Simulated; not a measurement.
Consider the ligand exchange at a Zr–F bond: `[CH3][Zr]([F])([F])[F]` + NH₃ → `[CH3][Zr]([NH2])([F])[F]` + H–F.

Isolated molecules relaxed with PBE0-D4/def2-TZVP; ΔE leaves out vibrations. CCSD(T)/CBS adds triple-zeta CCSD(T) − MP2 to the extrapolated MP2 energy (def2 sets, frozen cores). This one scheme is used for every species. Functionals use def2-TZVPP. B3LYP here is the variant with VWN-RPA as its local correlation; programs differ in this. HSE06 is defined as in plane-wave codes. Elements past krypton have def2 core potentials. For Zr outer-core shells are correlated without core-valence functions, which leaves a few kJ/mol of doubt a bond. Each species was taken in one conformer, which may not be the lowest.

| level | ΔE (kcal/mol) | difference from CCSD(T)/CBS |
| --- | --- | --- |
| LDA (SPW92) | 26.9 | 0.5 |
| PBE-D4 | 28.1 | 1.7 |
| revPBE-D4 | 27.8 | 1.4 |
| BLYP-D4 | 28.7 | 2.3 |
| r2SCAN-D4 | 29.4 | 3.0 |
| PBE0-D4 | 27.4 | 1.0 |
| B3LYP-D4 | 28.3 | 1.9 |
| r2SCAN0-D4 | 28.3 | 1.9 |
| HSE06-D4 | 27.3 | 0.9 |
| BHLYP-D4 | 28.2 | 1.8 |
| CAM-B3LYP-D4 | 29.3 | 2.9 |
| ωB97M-V | 28.6 | 2.2 |
| PBE-QIDH | 27.2 | 0.8 |
| PBE | 28.9 | 2.5 |
| revPBE | 29.5 | 3.1 |
| BLYP | 30.3 | 3.9 |
| r2SCAN | 29.7 | 3.3 |
| PBE0 | 28.1 | 1.7 |
| B3LYP | 29.6 | 3.2 |
| r2SCANh | 29.2 | 2.8 |
| r2SCAN0 | 28.6 | 2.2 |
| HSE06 | 28.0 | 1.6 |
| BHLYP | 29.4 | 3.0 |
| CAM-B3LYP | 30.0 | 3.6 |
| RPA@PBE/def2-TZVPP | 26.4 | 0.0 |
| HF/def2-SVP | 30.5 | 4.1 |
| MP2/def2-SVP | 29.0 | 2.6 |
| CCSD/def2-SVP | 29.3 | 2.9 |
| CCSD(T)/def2-SVP | 29.1 | 2.7 |
| HF/def2-TZVPP | 30.1 | 3.7 |
| MP2/def2-TZVPP | 25.8 | -0.6 |
| SCS-MP2/def2-TZVPP | 26.9 | 0.5 |
| CCSD/def2-TZVPP | 26.8 | 0.4 |
| CCSD(T)/def2-TZVPP | 26.4 | 0.0 |
| HF/def2-QZVPP | 30.5 | 4.1 |
| MP2/def2-QZVPP | 26.0 | -0.4 |
| SCS-MP2/def2-QZVPP | 27.0 | 0.6 |
| HF/CBS(def2) | 30.6 | 4.2 |
| MP2/CBS(def2) | 25.8 | -0.6 |
| CCSD/CBS(def2) | 26.7 | 0.3 |
| CCSD(T)/CBS | 26.4 | 0 |

Largest T1 diagnostic among the species: 0.017.

The D4 term adds −1.3 kcal/mol with B3LYP and −0.7 kcal/mol with PBE0; it sums over pairs of atoms, weighted by their polarisabilities, and B3LYP, whose exchange is more repulsive, gets the larger term. At CCSD(T), def2-SVP lies +2.7 kcal/mol from the extrapolated value and def2-TZVPP +0.0 kcal/mol.

CCSD(T)/CBS has its own doubt, a few kJ/mol and more with outer-core shells, so smaller differences from it don't rank the levels.

Wall times of runs on species here (2 to 10 atoms): revPBE-D4/def2-TZVPP single point (4 runs), 0.15 to 2.4 s each; PBE-D4/def2-TZVPP single point (4 runs), 0.2 to 2.9 s each; B3LYP-D4/def2-TZVPP single point (4 runs), 0.25 to 5 s each; B97M-V/def2-TZVPP single point (4 runs), 0.45 to 13 s each; PBE0-D4/def2-TZVP relaxation (4 runs), 0.76 to 62 s each; CCSD(T)/def2-TZVPP single point (4 runs), 0.25 s to 6 min each. They ran on 2 to 4 threads of AMD EPYC 7R13 or Arm Neoverse V1 (where recorded). Some hosts were shared, and the program was a development build.
